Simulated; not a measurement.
Trial structure: C2H10Ge2 (intended: SMILES [CH3][GeH2][CH2][GeH3]), torsions set: C1-Ge2-C3-Ge4 = 180 deg, H5-C1-Ge2-C3 = 120 deg, Ge2-C3-Ge4-H12 = -60 deg.

```xyz
14

C     -1.4394    -0.5054     1.9675
Ge    -0.4688     0.5383     0.6445
C      0.4390    -0.6492    -0.6001
Ge     1.4072     0.4010    -1.9199
H     -1.0591    -0.2654     2.9813
H     -1.2943    -1.5861     1.7635
H     -2.5195    -0.2593     1.9111
H      0.5723     1.4399     1.3553
H     -1.4712     1.4236    -0.1385
H     -0.3111    -1.2837    -1.1151
H      1.1504    -1.2942    -0.0448
H      0.4136     1.2985    -2.7002
H      2.1315    -0.5519    -2.9046
H      2.4494     1.2940    -1.2000
```
Charge 0, spin multiplicity 1.

Calculation: PBE/def2-TZVP, restricted.

After 29 energy evaluations the energy has fallen by 2.46 kcal/mol and the intended bonds are there. The end point (Cs): minimum. The set torsions now read -180, 60, -60°.

Final geometry:
```xyz
14

C     -1.4928    -0.5368     2.0017
Ge    -0.5838     0.5450     0.6268
C      0.5231    -0.5905    -0.5502
Ge     1.4869     0.3939    -1.9590
H     -0.7541    -1.0579     2.6249
H     -2.1440    -1.2836     1.5284
H     -2.1065     0.1051     2.6474
H      0.3244     1.6059     1.3077
H     -1.6368     1.2938    -0.2360
H     -0.1226    -1.3419    -1.0279
H      1.2585    -1.1287     0.0657
H      0.4808     1.1296    -2.8792
H      2.3320    -0.5753    -2.8264
H      2.4350     1.4417    -1.3238
```

Bonds are judged by distance (1.2 times the sum of covalent radii, 1.32 for bridging hydrogen, 1.5 where pieces are held stiffly; atoms across a flat four-ring of two O, N, S or halogen bridges, and doubly bridged s-block atoms, are not joined).
